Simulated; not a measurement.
Au(CO)(OMe) (C2H3AuO2). Charge 0, multiplicity 1. Geometry r2SCAN-D4/def2-SVP.

```xyz
8

Au   -1.065    0.339   -0.658
C    -1.929    1.565   -1.768
O    -2.385    2.366   -2.446
O    -0.198   -0.947    0.494
C     1.111   -0.840    0.981
H     1.875   -0.852    0.177
H     1.313   -1.707    1.637
H     1.279    0.075    1.584
```

In the def2 sets Au takes a core potential; there is no spin–orbit coupling.

Estimate the orbital energies around the gap (eV) with PBE-D4/def2-TZVP, revPBE-D4/def2-TZVP, PBE0-D4/def2-SVP, PBE0-D4/def2-TZVP, ωB97X-V/def2-TZVP.


```
orbital  PBE-D4/def2-TZVP  revPBE-D4/def2-TZVP  PBE0-D4/def2-SVP  PBE0-D4/def2-TZVP  ωB97X-V/def2-TZVP
 HOMO−9            -10.87               -10.78            -12.26             -12.33             -14.77
 HOMO−8            -10.57               -10.49            -12.07             -12.12             -14.67
 HOMO−7            -10.56               -10.48            -12.05             -12.11             -14.57
 HOMO−6             -9.28                -9.21            -10.77             -10.76             -13.16
 HOMO−5             -8.98                -8.90            -10.41             -10.41             -12.76
 HOMO−4             -8.45                -8.38            -10.13             -10.13             -12.58
 HOMO−3             -8.45                -8.38            -10.13             -10.13             -12.58
 HOMO−2             -7.90                -7.81             -9.17              -9.18             -11.51
 HOMO−1             -6.26                -6.18             -7.27              -7.43              -9.66
   HOMO             -5.75                -5.67             -6.81              -6.98              -9.22
   LUMO             -2.88                -2.78             -2.02              -2.05               0.03
 LUMO+1             -2.74                -2.64             -1.91              -1.93               0.14
 LUMO+2             -0.35                -0.25              0.92               0.65               2.54
 LUMO+3              0.10                 0.15              1.10               0.84               2.60
 LUMO+4              0.20                 0.25              1.17               0.93               2.66
 LUMO+5              0.83                 0.81              1.98               1.33               2.79
```

Wall-clock times with 8 atoms in the input: PBE0-D4/def2-SVP single point, 1.1 s; revPBE-D4/def2-TZVP single point, 1.6 s; PBE-D4/def2-TZVP single point, 1.9 s; PBE0-D4/def2-TZVP single point, 1.9 s; wB97X-V/def2-TZVP single point, 6 s. They ran on 4 threads of Arm Neoverse V1. Launch command: `dft run in.yaml --threads 4 --pin off --events-out ev --progress --plain --max-ram 3916MiB`. Each time covers all that its run computed. The hosts were shared, and the program was a development build.
